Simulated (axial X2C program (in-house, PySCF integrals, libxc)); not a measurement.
**Density and ELF of FrI⁺**

Computed with an in-house all-electron X2C program for linear molecules (integrals from PySCF). Two-component (2c) means X2C with spin–orbit coupling and atomic mean-field two-electron Coulomb and Gaunt terms. Basis: Fr dyall-v2z [13s15p10d5f], I dyall-v2z [9s9p7d] (cores contracted in-house); Gaussian nuclei, density fitting, unrestricted open shells. Masses: Fr 223.020 u, I 126.904 u.

PBE0, with spin–orbit coupling, state Ω = 3/2 (⟨Sz⟩ = 0.50, ⟨Lz⟩ = 1.00 at PBE0); Fr at z = 0, I at z = 4.073 Å.

The maps cover the half plane through the axis: z from -2.4 to 6.3 Å along the bond, ρ from 0.15 to 2.25 Å away from it (steps of 0.3 Å, the bottom row nearest the axis).

log10 of the density in e/bohr³:

digits 0 to 9 span -5.03 to 2.02 evenly
```
001122222222211122223333222111
011223333333222222333333332221
112233444443332233344444433322
122334455544333333444444443322
123345555555433334455555544332
223445566655443344555665554433
233455677765544444556776654433
233456789876544445567897655433
```

Electron localisation function (collinear form, no current term, damped to 0 at low density):

digits 0 to 9 span 0.00 to 1.00 evenly
```
000000011100000000111221110000
000012233321000001233443322100
000124556553100013456666543210
001346777775300025677777765420
002467766777510047777667777542
013577533357620058863223688753
024676356536730058733774378763
025775435345740068726257268764
```

Axial spin density in 10⁻³ e/bohr³:

digits 0 to 9 span -1.51 to 1.51 evenly, values beyond are clipped
```
555555555555555555556666555555
555555555555555555678888765555
555555555555555556799999976555
555555555555445557999999997555
555455555555444557999999998655
554445555445444557999999998555
544444555545544446999259996555
544444544445544444453942544444
```

One determinant describes the state; a PBE0 search over occupations chose it and may have missed a lower one. Density functionals use the spin component along the axis (collinear). Other states lie close and PBE0, whose exact exchange favours high spin, may order them wrongly; the determinant shown need not be the ground state. The nearest other 2c determinant of the search, Ω = 1/2, lies 0.21 eV up at the distance of the search. Without a current term, density functionals place determinants with orbital angular momentum somewhat too high.

The run behind this (2 atoms in its input) took 17 s of wall time on one thread of Arm Neoverse N1. The host was shared with other jobs.
